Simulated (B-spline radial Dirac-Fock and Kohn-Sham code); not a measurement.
# Ionisation of each subshell: Ds

System: neutral darmstadtium in the configuration 1s2 2s2 2p6 3s2 3p6 3d10 4s2 4p6 4d10 4f14 5s2 5p6 5d10 5f14 6s2 6p6 6d10 (not the ground configuration); nuclear rms radius 6.0522 fm (A = 282).

Model: relaxed Dirac-Fock hole states (ΔSCF) with Breit and QED corrections and a finite nucleus. Program: a radial finite-basis atomic code. Electron correlation is not included. Energies are counted from the vacuum level.

All terms are in eV, carry their sign (relaxation lowers the binding energy) and add up to the binding energy; ⟨r⟩ is the mean radius of the orbital in the initial state.

```csv
subshell,−ε (Koopmans),relaxation,Gaunt,retardation,self-energy,vacuum polarisation,binding energy,⟨r⟩ (bohr)
K,183229.5,-130.45,-1018.11,98.26,-746.56,252.10,181684.7,0.010
L1,37117.9,-78.57,-139.29,11.87,-141.04,47.87,36818.7,0.042
L2,36061.5,-86.43,-229.87,16.99,-29.22,11.17,35744.1,0.033
L3,26270.6,-74.88,-126.91,33.80,-12.62,-1.25,26088.7,0.046
M1,9991.9,-47.11,-30.24,2.86,-32.65,11.56,9896.3,0.110
M2,9491.1,-49.41,-48.31,2.72,-7.68,3.02,9391.5,0.102
M3,7117.4,-43.11,-25.99,7.30,-3.73,-0.40,7051.5,0.125
M4,6348.1,-47.68,-20.49,2.19,1.62,-0.45,6283.3,0.107
M5,5935.3,-45.85,-14.57,2.37,0.67,-0.40,5877.5,0.113
N1,2871.4,-25.49,-7.78,0.74,-9.27,3.31,2832.9,0.237
N2,2629.0,-25.96,-12.45,0.64,-2.04,0.86,2590.0,0.233
N3,1951.6,-22.62,-5.94,1.90,-0.97,-0.14,1923.8,0.274
N4,1575.6,-23.32,-3.88,0.34,0.49,-0.14,1549.1,0.266
N5,1463.5,-22.45,-2.37,0.41,0.24,-0.13,1439.2,0.277
N6,970.1,-24.10,-0.49,-0.13,0.51,-0.11,945.8,0.257
N7,937.8,-23.64,0.22,-0.11,0.39,-0.10,914.5,0.262
O1,745.1,-13.07,-1.98,0.17,-2.67,0.96,728.5,0.474
O2,636.8,-12.84,-3.14,0.13,-0.54,0.24,620.7,0.483
O3,447.9,-10.87,-1.28,0.48,-0.24,-0.04,435.9,0.565
O4,288.2,-10.20,-0.60,0.04,0.14,-0.04,277.5,0.601
O5,260.4,-9.70,-0.24,0.06,0.07,-0.03,250.6,0.627
O6,70.52,-8.20,0.20,-0.06,0.10,-0.02,62.54,0.744
O7,64.87,-7.96,0.32,-0.06,0.07,-0.02,57.24,0.762
P1,133.6,-5.25,-0.39,0.02,-0.65,0.23,127.5,0.993
P2,94.52,-4.72,-0.58,0.01,-0.12,0.06,89.16,1.067
P3,55.51,-3.22,-0.16,0.08,-0.04,-0.01,52.16,1.310
P4,10.30,-1.89,-0.01,0.00,0.01,0.00,8.41,1.842
P5,7.78,-1.45,0.02,0.00,0.00,0.00,6.35,2.052
```

For the deepest level, K (1s), the Breit terms make up -0.506 % of the binding energy, QED -0.272 % and orbital relaxation -0.072 %.

Values without a named source are computed, but for edge energies of neutral atoms, which are taken from tables.
